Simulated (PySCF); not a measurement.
Simulated C 1s region for `C[C@@H]1[SiH2][C@H]1F`, binding energy against the vacuum level.

Every computed line was given a Gaussian of 0.8 eV full width at half maximum and an area set by the number of equivalent atoms; the highest printed point is 100. The calculation used PySCF 2.14.0, delta-SCF UKS SCAN, pcX-2 on the ionised atom, pcseg-1 elsewhere, spin-free X2C.

binding energy (eV), intensity and a bar:
```
    289.2          0 
    289.3          1 
    289.4          1 
    289.5          3 #
    289.6          6 ##
    289.7         11 ###
    289.8         18 #####
    289.9         29 #########
    290.0         42 #############
    290.1         56 #################
    290.2         70 #####################
    290.3         83 #########################
    290.4         92 ############################
    290.5         98 #############################
    290.6        100 ##############################
    290.7         98 #############################
    290.8         92 ############################
    290.9         83 #########################
    291.0         70 #####################
    291.1         56 #################
    291.2         43 #############
    291.3         31 #########
    291.4         24 #######
    291.5         21 ######
    291.6         23 #######
    291.7         30 #########
    291.8         40 ############
    291.9         50 ###############
    292.0         60 ##################
    292.1         65 ###################
    292.2         65 ###################
    292.3         60 ##################
    292.4         50 ###############
    292.5         39 ############
    292.6         27 ########
    292.7         18 #####
    292.8         11 ###
    292.9          6 ##
    293.0          3 #
    293.1          1 
    293.2          1 
    293.3          0
```

Count the maxima, the lines and the sites behind this envelope.

The curve has 2 maxima (at 290.6 and 292.1 eV). Under it lie 3 lines from 3 inequivalent carbon sites. At this width some lines have no maximum of their own.

Decompose the envelope and assign each component. Numbering: `[CH3:1][C@@H:2]1[SiH2:3][C@H:4]1[F:5]`.

```csv
position (eV),relative area,line,atoms,environment
290.35,1,C 1s,C2,sp3 carbon bound to silicon
290.85,1,C 1s,C1,methyl carbon
292.15,1,C 1s,C4,sp3 C–F carbon
```

What are the centre and the root-mean-square width of the whole band?

The area-weighted mean of the lines is 291.12 eV. Their own spread about it is 0.76 eV (rms) and each Gaussian has σ = 0.8/2.355 = 0.34 eV; the variances add, which gives 0.83 eV.

Lowest listed C 1s: C2, bonded to 2 C, H and Si. Highest, 1.80 eV above it: C4, bonded to F, C, H and Si. The widest gap between neighbouring values is 1.30 eV, between 290.85 and 292.15 eV. Summing the Pauling electronegativity differences to the bonded atoms, each weighted by its formal bond order, gives -1.00 for the lowest site and +0.43 for the highest; no listed site has a larger sum than the highest. The smallest sum, -1.05, belongs to C1, 0.50 eV above the lowest.

The curve has no shake-up lines and no vibrational structure. Isolated species at its PBE0-D3(BJ)/def2-SVP geometry, gas phase.

Hardware: one thread, Arm Neoverse V1, shared host. Cost: 48 s.
